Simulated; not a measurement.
Input (r2SCAN/def2-TZVP):

Input:
```yaml
crystal:
  periodic: [false, false, false]
  atoms:
    - {symbol: Sn, position_ang: [-0.00000000, -0.00000000, -0.25264832]}
    - {symbol: O, position_ang: [0.00000000, 0.00000000, 1.57905201]}
basis:
  gaussian:
    orbitals: def2-TZVP
hamiltonian:
  xc: {name: r2SCAN}
relax: {f_tol: 0.003, max_steps: 100}
```

Output:

```
WARN dft: RAYON_NUM_THREADS=1 ignored (pool sized by the plan → 1); use --threads N
Functional definition: r2SCAN
integrals: 0.02 GiB planned
539 factors; their error is unknown
mean field: 0.17 GiB planned
mean field evaluation 1: about -7866.7965 eV, gradient 8.1e1 eV
mean field evaluation 2: about -7677.1038 eV, gradient 2.0e2 eV
mean field evaluation 4: about -7879.5152 eV, gradient 2.2e1 eV
mean field evaluation 8: about -7880.3434 eV, gradient 9.1e-2 eV
mean field evaluation 16: about -7880.3398 eV, gradient 3.9e-5 eV
mean field -7880.33981733 eV, -289.5971468006 hartree, gradient 1.3e-5 eV, S^2 0.000000; 0 other end points of the search recorded, 0 dependent functions left out
the calculation of the forces begins
reference -7880.33982835 eV, -289.5971472056 hartree; 15, 15 occupied and 66, 66 virtual orbitals, 539 factors
relax step   1: F+E_penalty+E_count = -7880.33981733 eV  Δ(F+E_penalty+E_count) = +0.000e0 eV  max|allowed force component| = 1.346e-1 eV/Å  Δτ_max = 0.0000 Å  (29 SCF iters, accepted)
these checks for a lower state are left out or cut short: starts, cluster_reference, orbital_swaps, neighbouring_geometries, increment
integrals: 0.02 GiB planned
539 factors; their error is unknown
mean field: 0.17 GiB planned
mean field -7880.34006157 eV, -289.5971557762 hartree, gradient 8.7e-6 eV, S^2 0.000000; 0 other end points of the search recorded, 0 dependent functions left out
the calculation of the forces begins
reference -7880.34007259 eV, -289.5971561813 hartree; 15, 15 occupied and 66, 66 virtual orbitals, 539 factors
relax step   2: F+E_penalty+E_count = -7880.34006157 eV  Δ(F+E_penalty+E_count) = -2.442e-4 eV  max|allowed force component| = 6.255e-3 eV/Å  Δτ_max = 0.0017 Å  (31 SCF iters, accepted)
these checks for a lower state are left out or cut short: starts, cluster_reference, orbital_swaps, neighbouring_geometries, increment
integrals: 0.02 GiB planned
539 factors; their error is unknown
mean field: 0.17 GiB planned
mean field -7880.34006209 eV, -289.5971557954 hartree, gradient 1.4e-5 eV, S^2 0.000000; 0 other end points of the search recorded, 0 dependent functions left out
the calculation of the forces begins
reference -7880.34007311 eV, -289.5971562005 hartree; 15, 15 occupied and 66, 66 virtual orbitals, 539 factors
relax step   3: F+E_penalty+E_count = -7880.34006209 eV  Δ(F+E_penalty+E_count) = -5.225e-7 eV  max|allowed force component| = 1.942e-5 eV/Å  Δτ_max = 0.0001 Å  (19 SCF iters, accepted)
integrals: 0.02 GiB planned
539 factors; their error is unknown
mean field: 0.17 GiB planned
mean field evaluation 32: about -7880.3438 eV, gradient 1.0e-1 eV
mean field -7880.34006209 eV, -289.5971557954 hartree, gradient 1.4e-5 eV, S^2 0.000000; 1 other end points of the search recorded, 0 dependent functions left out
the calculation of the forces begins
reference -7880.34007311 eV, -289.5971562005 hartree; 15, 15 occupied and 66, 66 virtual orbitals, 539 factors
Total energy: -7880.34007311 eV, -289.5971562005 hartree
Atom 0 at    -0.000000    -0.000000    -0.250835 Å, force    -0.000000     0.000000    -0.000019 eV/Å
Atom 1 at     0.000000     0.000000     1.577239 Å, force     0.000000    -0.000000     0.000019 eV/Å
Dipole moment:     0.000000    -0.000000    -0.832324 e Å
```
